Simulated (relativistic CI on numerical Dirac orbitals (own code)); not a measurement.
## Sensitivity of the levels of Sg LXXXI to α and to the nuclear radius

Calculated at this level of theory: Dirac-Coulomb-Breit CI, orbitals from a KLI potential per configuration, derivatives by finite differences, unscaled Slater integrals, QED left out (own radial code, finite nucleus).

Configuration list (outside the closed core [Ne]): 3s2 3p6 3d8, 3s2 3p5 3d9, 3s2 3p4 3d10, 3s 3p6 3d9, 3p6 3d10, 3s 3p5 3d10, 3s2 3p6 3d7 4s, 3s2 3p6 3d7 4p. Levels of other configurations are missing.

With x = (α/α₀)² − 1 an excitation energy changes as ω = ω₀ + qx; K = 2q/ω₀ is the relative enhancement. Terms are leading LS components, so labels can repeat. The field-shift factor is F = δν/δ⟨r²⟩ for the transition from the lowest level.

Lowest level 3s2 3p6 3d8 3F_4.

| Level | ω₀ (cm⁻¹) | q (cm⁻¹) | F (GHz/fm²) |
| --- | --- | --- | --- |
| 3s2 3p6 3d8 1D_2 | 123244 | 19750 | 2.81 |
| 3s2 3p6 3d8 1S_0 | 403680 | 55040 | 18.6 |
| 3s2 3p6 3d8 3F_3 | 2967039 | 3.133e+06 | 557 |
| 3s2 3p6 3d8 3P_2 | 3094288 | 3.141e+06 | 559 |
| 3s2 3p6 3d8 1G_4 | 3140220 | 3.112e+06 | 562 |
| 3s2 3p6 3d8 3P_1 | 3174598 | 3.168e+06 | 565 |
| 3s2 3p6 3d8 3F_2 | 6026473 | 6.271e+06 | 1110 |
| 3s2 3p6 3d8 3P_0 | 6350614 | 6.31e+06 | 1130 |
| 3s2 3p5 3d9 3F°_4 | 7792649 | 3.616e+06 | 1060 |
| 3s2 3p5 3d9 1D°_2 | 7929070 | 3.64e+06 | 1070 |
| 3s2 3p5 3d9 3D°_3 | 8136796 | 3.654e+06 | 1080 |
| 3s2 3p5 3d9 1P°_1 | 8283024 | 3.679e+06 | 1030 |
| 3s2 3p5 3d9 3D°_2 | 10954624 | 6.762e+06 | 1630 |
| 3s2 3p5 3d9 3P°_0 | 11068185 | 6.792e+06 | 1630 |
| 3s2 3p5 3d9 3F°_3 | 11068382 | 6.756e+06 | 1620 |
| 3s2 3p5 3d9 3P°_1 | 11074376 | 6.772e+06 | 1630 |
| 3s2 3p4 3d10 3P_2 | 16008723 | 7.277e+06 | 2070 |
| 3s2 3p4 3d10 1S_0 | 16282667 | 7.299e+06 | 2100 |
| 3s2 3p5 3d9 3P°_2 | 24279638 | 3.037e+07 | -31500 |
| 3s2 3p5 3d9 3F°_3 | 24349485 | 3.035e+07 | -31500 |
| 3s2 3p5 3d9 3F°_2 | 27026322 | 3.342e+07 | -30900 |
| 3s2 3p5 3d9 3D°_1 | 27491447 | 3.359e+07 | -31100 |
| 3s 3p6 3d9 3D_3 | 27813607 | 3.135e+07 | -181000 |

At this charge energies of transitions that change n are usually good to better than 1 %, and those within a shell (Δn = 0) to a few per cent.

(1) Which transition from the lowest level has the largest |K|?

Results:

(1) 3s2 3p5 3d9 3P°_2 at 24279638 cm⁻¹, K = 2.5.
